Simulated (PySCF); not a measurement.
C6H9NO2.
Atom-mapped SMILES: `[CH3:1][C@@H:2]1[CH2:3][O:4][C@@H:5]([C:6]#[N:7])[CH2:8][O:9]1` (hydrogens: H10, H11, H12 on C1; H13 on C2; H14, H15 on C3; H16 on C5; H17, H18 on C8)

All values: PBE0/pcSseg-1 and PBE0/def2-SVPD (PySCF, non-relativistic), on one gas-phase PBE0-D3(BJ)/def2-SVP geometry that isn't relaxed in the solvent. The solvent is an IEF-PCM continuum (cavity from Bondi-type radii × 1.2). Specific hydrogen bonds and non-electrostatic terms are outside this model.

Gas phase at PBE0/pcSseg-1: HOMO -7.57 eV, LUMO 0.17 eV, dipole 4.34 D.

Problem. What does the continuum do to the energy, the frontier levels and the dipole at PBE0/pcSseg-1 in cyclohexane and chloroform?

Solution. 
```
    solvent      ε  E(solvent) − E(gas) (kJ/mol)  polarisation term (kJ/mol)  distortion of the solute (kJ/mol)  HOMO (eV)  LUMO (eV)  dipole (D)
cyclohexane  2.017                        -14.22                      -15.16                               0.94      -7.45       0.12        4.75
 chloroform  4.711                        -25.68                      -28.74                               3.06      -7.38       0.07        5.06
```

The polarisation term is half the interaction of the solute with the surface charges that it induces; the rest is the cost of distorting the solute's density. The sum is the electrostatic part of solvation alone. From cyclohexane to chloroform the lowering changes by a factor 1.81, Onsager's factor (ε − 1)/(2ε + 1) by 1.76 and ε itself by 2.3.

Problem. Which radius a makes the point-dipole formula ΔE = −[(ε − 1)/(2ε + 1)]·μ²/a³ give the value in chloroform, with the gas-phase dipole?

Solution. μ = 1.707 au and |ΔE| = 0.00978 Eh give a = 2.50 Å; the farthest nucleus lies 4.20 Å from the centroid of the nuclei, so such a sphere wouldn't even hold the nuclei. The formula assumes a rigid point dipole at the centre of a sphere.

Problem. Which Hirshfeld charges (PBE0/pcSseg-1) respond most in chloroform (means over atoms taken as equivalent)?

Solution. 
```
      atoms                 environment  gas (e)  solvent (e)  change
         N7            nitrile nitrogen   -0.207       -0.245  -0.038
         C6              nitrile carbon   +0.084       +0.097  +0.013
        H16            methine hydrogen   +0.053       +0.064  +0.011
         O4         cyclic ether oxygen   -0.136       -0.147  -0.011
         O9         cyclic ether oxygen   -0.135       -0.143  -0.008
        H18          methylene hydrogen   +0.058       +0.064  +0.006
        H15          methylene hydrogen   +0.035       +0.041  +0.006
        H14          methylene hydrogen   +0.057       +0.062  +0.005
        H13            methine hydrogen   +0.034       +0.038  +0.004
        H17          methylene hydrogen   +0.039       +0.043  +0.004
         C5  sp3 carbon bound to oxygen   +0.057       +0.059  +0.002
H10/H11/H12             methyl hydrogen   +0.048       +0.049  +0.001
```

Problem. How do the nuclear quadrupole coupling constants eQVzz/h respond in chloroform?

Solution. 
```tsv
nucleus	Q (barn)	gas (MHz)	solvent (MHz)	η gas	η solvent
17O at O4	-0.0256	12.38	12.34	0.97	0.97
14N at N7	0.02044	-4.69	-4.43	0.13	0.15
17O at O9	-0.0256	11.72	11.64	0.98	0.98
```

Gas phase at PBE0/def2-SVPD: HOMO -7.66 eV, LUMO 0.06 eV, dipole 4.41 D.

Problem. What does the continuum do to the energy, the frontier levels and the dipole at PBE0/def2-SVPD in cyclohexane and chloroform?

Solution. 
```
    solvent      ε  E(solvent) − E(gas) (kJ/mol)  polarisation term (kJ/mol)  distortion of the solute (kJ/mol)  HOMO (eV)  LUMO (eV)  dipole (D)
cyclohexane  2.017                        -14.27                      -15.30                               1.03      -7.54       0.01        4.85
 chloroform  4.711                        -25.83                      -29.25                               3.42      -7.46      -0.04        5.18
```

Problem. How does the static polarisability (PBE0/def2-SVPD, frozen core, with the continuum's full static response) change?

Solution. 
```csv
medium,isotropic (au),principal values (au),⟨r²⟩ of the electrons (bohr²)
gas,81.8,"67.9, 71.9, 105.8",1316.1
cyclohexane,91.0,"76.3, 80.3, 116.4",1316.9
chloroform,99.5,"85.4, 88.5, 124.7",1317.5
```

The isotropic value in chloroform is 1.22 times the gas-phase one; no cavity-field correction is applied. ⟨r²⟩ is taken about the centre of nuclear charge.

The run took about 90 s of CPU time (one thread, shared machine). This is the whole shielding run at PBE0/pcSseg-1 in chloroform, SCF included.
